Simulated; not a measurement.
Results of a calculation; reference values are marked as such.
Ionisation ladder of nobelium, from No44+ to No65+. Each ion is in the ground configuration listed by NIST, and IE = E(next ion) - E(this ion). Code: a radial shooting solver on a logarithmic mesh with Libxc functionals. Model: non-relativistic Kohn-Sham, LDA (Slater exchange, Perdew-Wang correlation), spin-unpolarised, spherical densities, point nucleus; relativity is left out, which matters for an element this heavy.

species   configuration  E (hartree)  IE, Delta-SCF (eV)  <r> HOMO (bohr)  IE, NIST (eV)    kind  error (eV)
No44+    [Kr] 4d10 4f12  -31703.4770              2278.2            0.274           2110  theory      +168.2
No45+    [Kr] 4d10 4f11  -31619.7550              2359.0            0.272           2200  theory      +159.0
No46+    [Kr] 4d10 4f10  -31533.0643              2440.8            0.270           2290  theory      +150.8
No47+     [Kr] 4d10 4f9  -31443.3676              2523.6            0.268           2380  theory      +143.6
No48+     [Kr] 4d10 4f8  -31350.6281              2607.4            0.266           2470  theory      +137.4
No49+     [Kr] 4d10 4f7  -31254.8091              2692.2            0.264           2570  theory      +122.2
No50+     [Kr] 4d10 4f6  -31155.8742              2777.9            0.262           2680  theory       +97.9
No51+     [Kr] 4d10 4f5  -31053.7873              2864.7            0.260           2760  theory      +104.7
No52+     [Kr] 4d10 4f4  -30948.5127              2952.4            0.258           2860  theory       +92.4
No53+     [Kr] 4d10 4f3  -30840.0147              3041.1            0.256           2950  theory       +91.1
No54+     [Kr] 4d10 4f2  -30728.2581              3130.7            0.254           3050  theory       +80.7
No55+     [Kr] 4d10 4f1  -30613.2078              3221.2            0.252           3140  theory       +81.2
No56+         [Kr] 4d10  -30494.8292              3639.4            0.278           3627  theory       +12.4
No57+          [Kr] 4d9  -30361.0848              3722.1            0.277           3705  theory       +17.1
No58+          [Kr] 4d8  -30224.3009              3805.3            0.276           3790  theory       +15.3
No59+          [Kr] 4d7  -30084.4573              3889.1            0.274           3878  theory       +11.1
No60+          [Kr] 4d6  -29941.5341              3973.5            0.273           3962  theory       +11.5
No61+          [Kr] 4d5  -29795.5115              4058.3            0.272           4045  theory       +13.3
No62+          [Kr] 4d4  -29646.3701              4143.7            0.271           4234  theory       -90.3
No63+          [Kr] 4d3  -29494.0908              4229.6            0.269           4320  theory       -90.4
No64+          [Kr] 4d2  -29338.6551              4316.0            0.268           4413  theory       -97.0
No65+          [Kr] 4d1  -29180.0447              4402.9            0.267           4500  theory       -97.1

Reference values: NIST Atomic Spectra Database (exp. = measured, semi-emp. = semi-empirical, theory = theoretical value adopted there). The ionisation energy per charge of the ion left behind rises most, in proportion, at No56+ ([Kr] 4d10), from 57.522 to 63.849 eV. Relativity is left out here, which matters for elements this heavy. Spin polarisation and multiplet splitting are left out, so open shells lie too high by an amount that depends on their filling.

Beside tabulated values, note that spin-unpolarised runs miss the spin-polarisation part of the exchange energy of open shells.

Cost: 23 timed runs behind this took 0.06 to 0.08 s of wall time each (median 0.07 s), on one thread (processor not recorded).
